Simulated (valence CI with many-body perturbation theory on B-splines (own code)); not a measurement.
Results of a calculation; reference values are marked as such.
Energy levels of Rf XCIX

Level of theory: configuration interaction combined with many-body perturbation theory (CI+MBPT): four valence electrons over a frozen Dirac-Fock core [He], radial functions for each j: 9 s, 9 p, 8 d, 6 f, 3 g, 1 h, with the one-electron correlation potential Σ1 (screened to all orders), the two-electron term Σ2, the three-electron term Σ3, Breit, model QED; selected single and double excitations, second order for the rest, scaled by the run's own slope (own B-spline code, finite nucleus).

No measured spectrum was set against this ion. As an estimate, large intervals hold to a few tenths of a per cent, small ones and those within an open d or f shell to about a per cent.

Levels 1 to 39 of 39, with energies above the lowest level, (2s^2 2p1/2^2) J=0. "Leading %" is the weight of the configuration and term that name the level; weights of strongly mixed levels are sums over their largest components and can fall short, so below about 35 % the name and the second component can differ from the true leading terms, or belong to a minority configuration. In the jj column 3d3/2^4 stands for four electrons in 3d with j = 3/2.

| No. | Configuration | Term | J | E (Ry) | Leading % | Second component | Leading jj | g |
| --- | --- | --- | --- | --- | --- | --- | --- | --- |
| 1 | 2s2.2p2 | 3P | 0 | 0.0 | 67 | 33 % 2s2.2p2 1S | 2s^2 2p1/2^2 (100 %) |  |
| 2 | 2s2.2p2 | 3P | 1 | 548.9 | 100 |  | 2s^2 2p1/2 2p3/2 (100 %) | 1.437 |
| 3 | 2s2.2p2 | 1D | 2 | 549.8 | 66 | 34 % 2s2.2p2 3P | 2s^2 2p1/2 2p3/2 (100 %) | 1.084 |
| 4 | 2s.2p3 | 3P° | 2 | 588.2 | 50 | 23 % 2s.2p3 5S° | 2s 2p1/2^2 2p3/2 (100 %) | 1.426 |
| 5 | 2s.2p3 | 1P° | 1 | 599.0 | 32 | 29 % 2s.2p3 3D° | 2s 2p1/2^2 2p3/2 (100 %) | 1.096 |
| 6 | 2s2.2p2 | 3P | 2 | 1105.1 | 66 | 34 % 2s2.2p2 1D | 2s^2 2p3/2^2 (99 %) | 1.257 |
| 7 | 2s2.2p2 | 1S | 0 | 1112.9 | 67 | 33 % 2s2.2p2 3P | 2s^2 2p3/2^2 (99 %) |  |
| 8 | 2s.2p3 | 5S° | 2 | 1135.1 | 51 | 46 % 2s.2p3 3D° | 2s 2p1/2 2p3/2^2 (100 %) | 1.512 |
| 9 | 2s.2p3 | 3D° | 3 | 1138.1 | 100 |  | 2s 2p1/2 2p3/2^2 (100 %) | 1.246 |
| 10 | 2s.2p3 | 3P° | 0 | 1147.8 | 100 |  | 2s 2p1/2 2p3/2^2 (100 %) |  |
| 11 | 2s.2p3 | 1D° | 2 | 1150.4 | 74 | 21 % 2s.2p3 3D° | 2s 2p1/2 2p3/2^2 (100 %) | 1.000 |
| 12 | 2s.2p3 | 3S° | 1 | 1150.4 | 54 | 44 % 2s.2p3 3D° | 2s 2p1/2 2p3/2^2 (100 %) | 1.276 |
| 13 | 2s.2p3 | 3P° | 1 | 1150.9 | 65 | 33 % 2s.2p3 1P° | 2s 2p1/2 2p3/2^2 (100 %) | 1.223 |
| 14 | 2p4 | 3P | 2 | 1192.0 | 67 | 33 % 2p4 1D | 2p1/2^2 2p3/2^2 (99 %) | 1.262 |
| 15 | 2p4 | 1S | 0 | 1200.0 | 66 | 34 % 2p4 3P | 2p1/2^2 2p3/2^2 (99 %) |  |
| 16 | 2s.2p3 | 3P° | 2 | 1699.0 | 50 | 21 % 2s.2p3 5S° | 2s 2p3/2^3 (100 %) | 1.409 |
| 17 | 2s.2p3 | 1P° | 1 | 1709.7 | 34 | 27 % 2s.2p3 3D° | 2s 2p3/2^3 (100 %) | 1.107 |
| 18 | 2p4 | 3P | 1 | 1745.2 | 100 |  | 2p1/2 2p3/2^3 (100 %) | 1.437 |
| 19 | 2p4 | 1D | 2 | 1746.1 | 67 | 33 % 2p4 3P | 2p1/2 2p3/2^3 (100 %) | 1.080 |
| 20 | 2s2.2p.3s | 3P° | 0 | 1806.6 | 100 |  | 2s^2 2p1/2 3s (100 %) |  |
| 21 | 2s2.2p.3s | 3P° | 1 | 1806.8 | 67 | 33 % 2s2.2p.3s 1P° | 2s^2 2p1/2 3s (100 %) | 1.253 |
| 22 | 2s2.2p.3p | 3D | 1 | 1817.4 | 74 | 22 % 2s2.2p.3p 1P | 2s^2 2p1/2 3p1/2 (100 %) | 0.585 |
| 23 | 2s2.2p.3p | 3P | 0 | 1824.7 | 66 | 33 % 2s2.2p.3p 1S | 2s^2 2p1/2 3p1/2 (99 %) |  |
| 24 | 2s.2p2.3s | 5P | 1 | 1843.8 | 38 | 33 % 2s.2p2.3s 3S | 2s 2p1/2^2 3s (100 %) | 1.933 |
| 25 | 2s.2p2.3s | 3P | 0 | 1849.3 | 66 | 32 % 2s.2p2.3s 1S | 2s 2p1/2^2 3s (99 %) |  |
| 26 | 2s.2p2.3p | 3P° | 1 | 1855.9 | 33 | 19 % 2s.2p2.3p 5D° | 2s 2p1/2^2 3p1/2 (100 %) | 1.265 |
| 27 | 2s.2p2.3p | 3P° | 0 | 1856.3 | 55 | 38 % 2s.2p2.3p 5D° | 2s 2p1/2^2 3p1/2 (100 %) |  |
| 28 | 2s2.2p.3p | 3D | 2 | 1982.6 | 51 | 33 % 2s2.2p.3p 1D | 2s^2 2p1/2 3p3/2 (100 %) | 1.114 |
| 29 | 2s2.2p.3p | 3P | 1 | 1982.8 | 50 | 30 % 2s2.2p.3p 3S | 2s^2 2p1/2 3p3/2 (100 %) | 1.489 |
| 30 | 2s2.2p.3d | 3F° | 2 | 1989.9 | 75 | 20 % 2s2.2p.3d 1D° | 2s^2 2p1/2 3d3/2 (100 %) | 0.712 |
| 31 | 2s2.2p.3d | 3D° | 1 | 1992.0 | 50 | 33 % 2s2.2p.3d 1P° | 2s^2 2p1/2 3d3/2 (100 %) | 0.821 |
| 32 | 2s.2p2.3p | 3P° | 2 | 2019.8 | 37 | 17 % 2s.2p2.3p 5P° | 2s 2p1/2^2 3p3/2 (97 %) | 1.449 |
| 33 | 2s.2p2.3p | 3D° | 1 | 2021.0 | 29 | 22 % 2s.2p2.3p 1P° | 2s 2p1/2^2 3p3/2 (100 %) | 1.148 |
| 34 | 2s2.2p.3d | 3F° | 3 | 2026.9 | 45 | 33 % 2s2.2p.3d 1F° | 2s^2 2p1/2 3d5/2 (100 %) | 1.067 |
| 35 | 2s2.2p.3d | 3P° | 2 | 2026.9 | 47 | 34 % 2s2.2p.3d 3D° | 2s^2 2p1/2 3d5/2 (97 %) | 1.279 |
| 36 | 2s.2p2.3d | 3D | 1 | 2027.5 | 49 | 32 % 2s.2p2.3d 5F | 2s 2p1/2^2 3d3/2 (100 %) | 0.480 |
| 37 | 2s.2p2.3d | 3D | 2 | 2027.7 | 30 | 16 % 2s.2p2.3d 3F | 2s 2p1/2^2 3d3/2 (100 %) | 1.057 |
| 38 | 2s.2p2.3d | 3D | 3 | 2063.4 | 40 | 15 % 2s.2p2.3d 5D | 2s 2p1/2^2 3d5/2 (100 %) | 1.294 |
| 39 | 2s.2p2.3d | 3D | 2 | 2065.1 | 27 | 23 % 2s.2p2.3d 3F | 2s 2p1/2^2 3d5/2 (100 %) | 1.043 |

The ionisation energy to 2s2.2p 2P°_1/2 of the next ion comes out as 42658 eV (NIST: 42700 ± 500 eV (theoretical)). All 39 levels together are meant to be complete up to 2071.7 Ry.

Cost: the run behind this took 19 s on one thread of Arm Neoverse V1. The host was shared, so the time is rough.
